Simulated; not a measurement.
Reactions of CH4BBrO2 (`COB(O)Br`).

Gas-phase electronic energies from the program, PBE0-D4/def2-TZVP geometries. CCSD(T)/CBS adds triple-zeta CCSD(T) − MP2 to the extrapolated MP2 energy (def2 sets, frozen cores). This one scheme is used for every species, atoms too. No spin–orbit coupling; open shells (•) take unrestricted orbitals. Spin–orbit coupling would lower the free atoms: clearly for Br. For Br outer-core shells are correlated without core-valence functions, so the limit isn't a true one: a few kJ/mol of doubt a bond, and 10 to 20 or more in all where bonds break to atoms. Scalar relativity is left out up to krypton. Each species was taken in one conformer, which may not be the lowest.

```
                            reaction  MP2/CBS(def2) (eV)
    `COB(O)Br` → `O[B]Br`• + `C[O]`•                6.51
`COB(O)Br` + BH₃ → `BB(O)Br` + CH₃OH                1.46
        `COB(O)Br` → `CO[B]O`• + Br•                5.07
  `COB(O)Br` + H₂S → `COB(O)S` + HBr                0.20
```

Task: Give the CCSD(T)/CBS values in the same order. (Best estimate.)

Result: Computed: 6.12, 1.40, 4.88, 0.18 eV.

Largest T1 diagnostic: 0.019, for `C[O]`•.

Wall times of runs on species here: PBE0-D4/def2-TZVP vibrational analysis (8 runs), 2.9 s to 2.1 min each. They ran on 2 to 4 threads of AMD EPYC 7R13 or Arm Neoverse V1 (where recorded). Some shared hosts; development build.
